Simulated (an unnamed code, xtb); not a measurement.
# Isomers of C2H5NaSi in order of energy

10 gas-phase structures of C2H5NaSi, found in a search over its isomers (lower ones may exist). Each was relaxed with GFN2-xTB; where two conformers were screened, the lower at r2SCAN-D4/def2-SVP is listed:

A. `C/C=[SiH]/[Na]`, a singlet
B. a singlet given by its coordinates
C. `C=C[SiH2][Na]`, a singlet
D. `C=[C]([Na])[SiH3]`, a singlet
E. `[Na]/[CH]=C/[SiH3]`, a singlet
F. `[Na]/[CH]=C\[SiH3]`, a singlet
G. `C/C=[SiH]\[Na]`, a singlet
H. `C=[Si](C)[Na]`, a singlet
I. `CC[Si][Na]`, a singlet
J. `[Na][SiH]1CC1`, a singlet

B (Å):

```xyz
9

C    -1.6917   -0.6764   -0.0297
C    -0.3196   -0.3538    2.5675
Na    0.5375    1.7728    1.7817
Si    0.0186   -0.6993    0.8358
H    -1.9010    0.3216   -0.4228
H    -2.4983   -0.9458    0.6516
H    -1.7297   -1.3657   -0.8707
H    -1.2847   -0.6383    2.9907
H     0.4849   -0.5442    3.2760
```

Close contacts (Å): C1–Si4 1.92, C2–Na3 2.42, C2–Si4 1.80, Na3–Si4 2.70, C1–H5 1.09, C1–H6 1.09, C1–H7 1.09, C2–H8 1.09, C2–H9 1.09.

Q: Which do you expect lowest at r2SCAN-D4/def2-SVP, and how would the others follow?

A: Calculated order at r2SCAN-D4/def2-SVP: J (0.0), C (0.4), H (1.1), B (1.6), A (5.1), G (8.2), D (13.3), F (15.1), E (17.0), I (27.3) kcal/mol. Less than 1 kcal/mol parts J and C; C and H; H and B, so the order within those pairs means little. CCSD(T)/def2-TZVP after further relaxation puts B lowest instead.

Energies above the lowest of each column, in kcal/mol; the last columns are at PBE0-D3(BJ)/pcseg-1 geometries and were run for some of them only (a dash: not run or not comparable):

| structure | GFN2-xTB | HF/STO-3G | r2SCAN-D4/def2-SVP | PBE0-D3(BJ)/pcseg-1 | CCSD(T)/def2-TZVP |
| --- | --- | --- | --- | --- | --- |
| J | 2.0 | 0.0 | 0.0 | 0.3 | 3.6 |
| C | 0.0 | 8.4 | 0.4 | 0.0 | 1.3 |
| H | 9.1 | 25.0 | 1.1 | 0.9 | 0.9 |
| B | 9.1 | 13.7 | 1.6 | 1.3 | 0.0 |
| A | 8.3 | 34.0 | 5.1 | 6.4 | – |
| G | 8.7 | 35.2 | 8.2 | 6.4 | – |
| D | 12.1 | 15.3 | 13.3 | – | – |
| F | 15.3 | 13.0 | 15.1 | – | – |
| E | 13.7 | 11.9 | 17.0 | – | – |
| I | 12.2 | 54.4 | 27.3 | – | – |

CCSD(T)/def2-TZVP puts B lowest of those it was run on, with H within 1 kcal/mol; GFN2-xTB picks C, HF/STO-3G picks J, r2SCAN-D4/def2-SVP picks J, PBE0-D3(BJ)/pcseg-1 picks C. CCSD(T)/def2-TZVP orders those it was run on as B (0.0), H (0.9), C (1.3), J (3.6) kcal/mol. Less than 1 kcal/mol parts B and H; H and C, so the order within those pairs means little. Some further structures that were screened fall inside this span and aren't listed. Flexible structures stand in one conformer each, not always the lowest. Frequencies (PBE0-D3(BJ)/pcseg-1) were run for B, C, H, J alone.

Over these structures GFN2-xTB departs from r2SCAN-D4/def2-SVP by 4.1 kcal/mol on average once a common shift is removed. The r2SCAN-D4/def2-SVP energy: about 1.8 s on a shared host (unnamed code).

Hardware for the timed runs behind this: 2 threads of Arm Neoverse V1. The machines were shared, and the unnamed code was a development build.
